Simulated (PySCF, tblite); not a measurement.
Isomers of C6H9NSi2, one GFN2-xTB conformer each. Single-point energies are computed at PBE0/pcSseg-1 (PySCF, gas phase, no added dispersion term), electronic only.

Question: Rank them by PBE0/pcSseg-1 energy, lowest first (kJ/mol).
A. `[CH2:1]=[CH:2][CH2:3][SiH2:4][C:5]#[C:6][SiH2:7][C:8]#[N:9]` with C1–C2–C3–Si4 -108°, C2–C3–Si4–C5 -62°
B. `[CH:1]#[C:2][C:3]1=[CH:4][Si@@H:5]([NH:6][SiH3:7])[CH:8]=[CH:9]1` with C4–Si5–N6–Si7 -83°
C. `[CH:1]#[C:2][SiH2:3][Si@H:4]1[CH2:5][C@H:6]([C:7]#[N:8])[CH2:9]1` with C2–Si3–Si4–C5 -42°, Si3–Si4–C5–C6 96°, Si4–C5–C6–C7 137°, C5–C6–C9–Si4 -16°, Si3–Si4–C9–C6 -96°

Answer: B (0.0), A (49.1), C (80.2).

As drawn, the lowest has an N–H bond and a C=C bond outside aromatic rings, which the highest lacks; the highest has a four-membered ring, a C≡N group and an Si–Si bond, which the lowest lacks. GFN2-xTB itself gives, in the same order: 0.0, 186.0, 170.2. Both levels put the same isomer lowest; measured from each level's own lowest isomer, the values differ by up to 136.9 kJ/mol (C=CC[SiH2]C#C[SiH2]C#N: 186.0 against 49.1).

Q: Which frontier levels, dipoles and rotational constants go with these structures?

A: 
| SMILES | HOMO (eV, PBE0/pcSseg-1) | LUMO (eV) | dipole (D) | A, B, C (MHz) |
| --- | --- | --- | --- | --- |
| C#CC1=C[Si@@H](N[SiH3])C=C1 | -6.63 | -2.01 | 0.88 | 2979, 551.8, 489.8 |
| C=CC[SiH2]C#C[SiH2]C#N | -7.32 | -1.15 | 3.61 | 1603, 506.2, 401.4 |
| C#C[SiH2][Si@H]1C[C@H](C#N)C1 | -8.18 | -0.88 | 4.13 | 2008, 696.3, 575.5 |

Q: What happens when harmonic zero-point energies from GFN2-xTB frequencies are added?

A: 
```json
{"SMILES": "C#CC1=C[Si@@H](N[SiH3])C=C1", "ZPE (kJ/mol)": "316.2", "electronic (kJ/mol)": "0.0", "with ZPE (kJ/mol)": "0.0"}
{"SMILES": "C=CC[SiH2]C#C[SiH2]C#N", "ZPE (kJ/mol)": "313.3", "electronic (kJ/mol)": "49.1", "with ZPE (kJ/mol)": "46.3"}
{"SMILES": "C#C[SiH2][Si@H]1C[C@H](C#N)C1", "ZPE (kJ/mol)": "323.9", "electronic (kJ/mol)": "80.2", "with ZPE (kJ/mol)": "87.9"}
```

The zero-point energies span 10.6 kJ/mol. The order is unchanged.

Wall time of the runs with 18 atoms in the input, where recorded: PBE0/pcSseg-1 NMR shielding in PySCF (3 runs), 28 s to 1.7 min each. They ran on one thread of Arm Neoverse N1 (where recorded). The times give a sense of scale. Some hosts were shared, so the times are rough.
